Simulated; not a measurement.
A set of 12 reactions (atomization), with CCSD(T)/CBS values in kJ/mol:

| reaction | ΔE |
| --- | --- |
| `[CH3][Al]1[CH2]S[S]1` → Al• + 2 C• + 5 H• + 2 S• | 3532.6 |
| `F[C](F)(F)[Ge]([Cl])([Cl])[Cl]` → C• + 3 Cl• + 3 F• + Ge• | 2755.8 |
| `C1[O][AlH][SiH2]1` → Al• + C• + 5 H• + O• + Si• | 3006.9 |
| `F[C@H]1[SiH2][Ge@@H]1[Cl]` → C• + Cl• + F• + Ge• + 4 H• + Si• | 2779.0 |
| `[GeH3][SnH2]`• → Ge• + 5 H• + Sn• | 1593.3 |
| `[SiH3][SiH2][TeH]` → 6 H• + 2 Si• + Te• | 2444.8 |
| `O[SiH](F)[NH][GeH3]` → F• + Ge• + 6 H• + N• + O• + Si• | 3840.2 |
| `CO[SiH](F)CC[SiH2]F` → 3 C• + 2 F• + 10 H• + O• + 2 Si• | 7014.9 |
| `[AlH2][B]([SiH3])O[SiH3]` → Al• + B• + 8 H• + O• + 2 Si• | 4031.9 |
| `OP([SiH3])S` → 5 H• + O• + P• + S• + Si• | 2705.2 |
| `C#C[SiH2]CC` → 4 C• + 8 H• + Si• | 5104.6 |
| `N[SiH2][SiH3]` → 7 H• + N• + 2 Si• | 3050.8 |

Calculated with an electronic-structure code (gas phase, PBE0-D4/def2-TZVP geometries, no zero-point term in ΔE). CCSD(T)/CBS adds triple-zeta CCSD(T) − MP2 to the extrapolated MP2 energy (def2 sets, frozen cores). Small cases extrapolate CCSD(T) itself. DFT in def2-TZVPP. B3LYP here is the variant with VWN-RPA as its local correlation; programs differ in this. No spin–orbit coupling; open shells (•) take unrestricted orbitals. Spin–orbit coupling would lower the free atoms: a little for Al, B, C, Cl, F, O, S, Si; clearly for Ge; strongly for Sn, Te. def2 core potentials past Kr. Bonds to Ge, Sn, Te are less sure, by a few kJ/mol each and by 10 to 20 or more in all where they break to atoms, as the def2 sets lack core-valence functions. Scalar relativity is left out up to krypton. Each species was taken in one conformer, which may not be the lowest. Close contacts that the SMILES don't draw, and that count in the energies: S···Al 2.74 Å in `[CH3][Al]1[CH2]S[S]1`.

**Question.** Give the mean, mean absolute and largest difference (level minus CCSD(T)/CBS, kJ/mol) for: PBE-D4, PBE0-D4, B3LYP-D4, ωB97M-V, B2PLYP, PBE, PBE0, B3LYP, SCS-MP2/def2-TZVPP, CCSD(T)/def2-TZVPP, HF/def2-QZVPP, SCS-MP2/def2-QZVPP, MP2/CBS(def2), CCSD/CBS(def2). (An estimate is asked.)

**Answer.** Computed: 
```tsv
level	mean	mean absolute	largest
PBE-D4	25.4	52.4	140.6
PBE0-D4	-25.1	36.8	-86.5
B3LYP-D4	-20.0	21.2	-51.9
ωB97M-V	-0.7	14.5	-31.8
B2PLYP	-58.8	58.8	-95.7
PBE	0.3	45.1	108.8
PBE0	-46.5	47.4	-107.1
B3LYP	-60.6	60.6	-104.6
SCS-MP2/def2-TZVPP	-65.3	65.3	-96.0
CCSD(T)/def2-TZVPP	-96.7	96.7	-178.2
HF/def2-QZVPP	-952.7	952.7	-1748.0
SCS-MP2/def2-QZVPP	-0.7	14.5	-40.5
MP2/CBS(def2)	38.9	59.0	166.0
CCSD/CBS(def2)	-51.8	51.8	-86.0
```

The largest T1 diagnostic in the set is 0.018, for Al• (customary mark 0.045).

CCSD(T)/CBS is a level of theory with its own doubt, and the functionals carry their triple-zeta basis error, so these figures describe this set and don't rank the functionals.

Wall times of runs on species here (7 to 18 atoms): PBE-D4/def2-TZVPP single point (12 runs), 1.9 to 14 s each on 2 to 4 threads, plus one NVIDIA H100 GPU for 2 of the runs; B97M-V/def2-TZVPP single point (11 runs), 4.9 to 21 s each on 2 to 4 threads, plus one NVIDIA H100 GPU for 2 of the runs; CCSD(T)/def2-QZVPP single point, 20 s on one NVIDIA H100 GPU, with 2 threads; PBE0-D4/def2-TZVP vibrational analysis (9 runs), 83 s to 3.1 min each on 2 to 4 threads, plus one NVIDIA H100 GPU for 2 of the runs. They ran on various AMD EPYC, Arm Neoverse and Intel Xeon processors (where recorded). Some hosts and some GPUs were shared with other jobs. The program was a development build.
